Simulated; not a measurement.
Species: H$_{6}$O$_{2}$Si$_{3}$, SMILES `O=[Si]([SiH3])[SiH2]O` (charge 0, multiplicity 1).

### Question
Give a relaxed geometry from B3LYP-D3(BJ)/def2-TZVP.

### Answer
Several could match; the one computed here: the end point of this relaxation (other conformers can exist; outside a Z-matrix the atoms follow the SMILES, hydrogens last).
Z-matrix (Å, degrees):
```
Si
O 1 1.5309
Si 1 2.3660 2 121.05
O 3 1.6584 1 102.79 2 -179.24
H 4 0.9608 3 119.88 1 -179.44
H 3 1.4844 4 112.05 5 61.41
H 3 1.4846 6 108.11 4 123.92
Si 1 2.3684 2 123.07 3 179.99
H 8 1.4791 1 110.15 2 -0.57
H 8 1.4826 9 110.32 1 119.82
H 8 1.4826 9 110.32 10 120.37
```
